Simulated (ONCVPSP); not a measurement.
**What the settings do to the ONCV potential of neptunium**

Base potential:

neptunium, optimised norm-conserving Vanderbilt (ONCV), made with ONCVPSP 4.0.1 (LDA (Perdew-Wang 92), scalar-relativistic). Core [Xe] 4f14 5d10, reference 5f4 6s2 6p6 6d1 7s2. Waves: 6s+7s: rc 2.55 bohr, ncon 4, nbas 8, qcut 6.2 1/bohr, 2 projectors; 6p: rc 2.40 bohr, ncon 4, nbas 8, qcut 4.6 1/bohr, 2 projectors, debl 3.8 Ha; 6d: rc 3.60 bohr, ncon 3, nbas 8, qcut 4.1 1/bohr, 2 projectors, debl 2 Ha; 5f: rc 1.60 bohr, ncon 4, nbas 9, qcut 10.3 1/bohr, 3 projectors, debl 0.6 Ha. Local part: polynomial inside 1.60 bohr (lpopt 3, dvloc0 3 Ha). Core correction: Teter function, fcfact 2.5, rcfact 1.55.

All-electron outer shells of the reference configuration (LDA (PZ), scalar-relativistic, ld1.x):

| shell | level (eV) | outermost node (bohr) | outermost maximum (bohr) |
| --- | --- | --- | --- |
| 5d | -104.67 | 0.42 | 0.78 |
| 6s | -50.18 | 0.76 | 1.31 |
| 6p | -24.13 | 0.87 | 1.58 |
| 7s | -4.48 | 1.71 | 3.38 |
| 5f | -4.41 | 0.43 | 1.02 |
| 6d | -2.42 | 1.05 | 2.38 |

Cutoffs, loose and tight: the cutoffs (Ha) at which the residual kinetic energy of the hardest occupied pseudo-wave falls to 1 and 0.1 mHa per electron. They do not see the model core or the augmentation charge, which bear on the density cutoff. Test errors are all-electron minus pseudo excitation energies from the reference, over the configurations 5f4 6s2 6p6 6d1 7s1; 5f4 6s2 6p6 6d1 7s0; 5f4 6s2 6p6 6d0 7s0; 5f4 6s2 6p6 6d2 7s1. A dash means not determined; rows that change the core or the reference have their own tests. The largest error is taken over the tests solved by every variant that gives reliable tests at all: 5f4 6s2 6p6 6d1 7s0; 5f4 6s2 6p6 6d1 7s1; 5f4 6s2 6p6 6d2 7s1.

A true bound ghost makes a file unfit for plane-wave use even where its test errors are small: the radial tests pick states by their node count and pass the ghost by.

```csv
change,outcome,"cutoff, loose","cutoff, tight",bound ghosts,GHOST(+) flags above zero,largest test error (meV)
base,generated,42 Ha,47 Ha,none,s,-13
"core correction Teter function, fcfact 2.5, rcfact 1.48",generated,42 Ha,47 Ha,none,s,-12
f: debl 1.3,generated,42 Ha,47 Ha,none,s,-13
"core correction Teter function fitted to the true core (icmod 2), fcfact 0.25",generated,42 Ha,47 Ha,none,s,-12
s: rc 2.72,generated,42 Ha,47 Ha,none,s,-13
"p: ncon 5, nbas 9",generated,42 Ha,47 Ha,none,s,-13
"core correction Teter function, fcfact 2.9, rcfact 1.55",generated,42 Ha,47 Ha,none,s,-13
```

(1) What comes out with this change to the base: s: qcut 9.3; p: qcut 6.9; d: qcut 6.1; f: qcut 15.4?

(2) What comes out with this change to the base: local potential polynomial inside 1.50 bohr (lpopt 5, dvloc0 0 Ha)?

(3) What comes out with this change to the base: functional PBE?

## Answers

(1) outcome: failed: ERROR pspot: first pseudo wave function has node, program will stop. Cause: the optimised pseudo-wave of the first projector has a node, so the radial equation cannot be inverted for a potential.

(2) outcome: generated; cutoff, loose: 42 Ha; cutoff, tight: 47 Ha; bound ghosts: s; GHOST(+) flags above zero: p; largest test error (meV): -13.

(3) outcome: generated; cutoff, loose: 42 Ha; cutoff, tight: 47 Ha; bound ghosts: none; GHOST(+) flags above zero: s; largest test error (meV): -16.

Time and hardware: 10 timed runs behind this (1 unconverged or failed) lasted 0.23 to 5.7 s of wall time each (median 5.5 s), on one thread (processor not recorded).
